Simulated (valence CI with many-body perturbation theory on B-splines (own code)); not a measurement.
**Sensitivity of CI+MBPT for Hs93+**

Computed by configuration interaction combined with many-body perturbation theory (CI+MBPT): five valence electrons over a frozen Dirac-Fock core [Ne], radial functions for each j: 6 s, 6 p, 5 d, 3 f, 1 g, with the one-electron correlation potential Σ1, the two-electron term Σ2, the three-electron term Σ3, Breit, model QED; selected CI, second order for the rest, scaled by the run's own slope (own B-spline code, finite nucleus).

The last digits are not significant, and no measured levels were compared; by estimate large intervals hold to a few tenths of a per cent, small ones and those within an open d or f shell to about a per cent. Among the levels kept, up to 880 cm⁻¹ of a level comes from second order outside the variational space, and about a tenth of that is noise between levels of different J, which matters for small intervals.

The reference run has the lowest level (3s^2 3p1/2^2 3p3/2) J=3/2 and an ionisation energy of 14819.1 eV. Its largest variational space holds 10000 state functions.

Levels are named by their leading jj configuration (3d3/2^4 stands for four electrons in 3d with j = 3/2), which in mixed levels can hold well under half, so a name can repeat and another be missing. Letters in brackets count levels of one name in rising energy.

Changed runs:
A. shift of the energy in Σ1 (hartree) 0 → 53.356
B. size limit of the variational space 10000 → 6000; box radius (bohr) 0.89668 → 0.92
C. three-electron term on → off
D. start configuration 3s2 3p3 → 3s2 3p4 (bad on purpose)

Excitation energies of the reference run in cm⁻¹, and shifts in cm⁻¹:

```tsv
Level	Reference	A	B	C
(3s^2 3p1/2^2 3d3/2) J=3/2	3042100	-63	-0.9	+2804
(3s^2 3p1/2^2 3d5/2) J=5/2	6947430	+32	-4.8	+4018
(3s^2 3p1/2 3p3/2^2) J=3/2	19383100	+244	-4.1	+321
(3s^2 3p1/2 3p3/2^2) J=5/2	19511500	+243	-3.9	+656
(3s^2 3p1/2 3p3/2^2) J=1/2	19724900	+244	+2.3	+880
(3s 3p1/2^2 3p3/2^2) J=5/2	22024000	+108	-5.9	-929
(3s^2 3p1/2 3p3/2 3d3/2) J=3/2 [a]	22268400	+153	-4.4	+1010
(3s^2 3p1/2 3p3/2 3d3/2) J=5/2 [a]	22355800	+178	-6.4	+2375
(3s^2 3p1/2 3p3/2 3d3/2) J=1/2 [a]	22375100	+152	+3.2	+992
(3s^2 3p1/2 3p3/2 3d3/2) J=1/2 [b]	22443700	+151	+2.8	+1382
(3s^2 3p1/2 3p3/2 3d3/2) J=3/2 [b]	22458400	+160	-5.2	+1863
(3s^2 3p1/2 3p3/2 3d3/2) J=7/2	22495000	+181	-3.6	+2830
Ionisation energy (eV)	14819.1	+0.056	+0.0008	+0.7
```

Run D: It gave no result: the electrons of core and valence do not add up to the charge. The program said: "core and valence hold 16 electrons, the ion has 15".

Cost: 4 of the runs behind this needed 16 to 20 s of wall time each, on one thread of AMD EPYC 7R43 (Zen 3). The hosts were shared, so the times are rough.
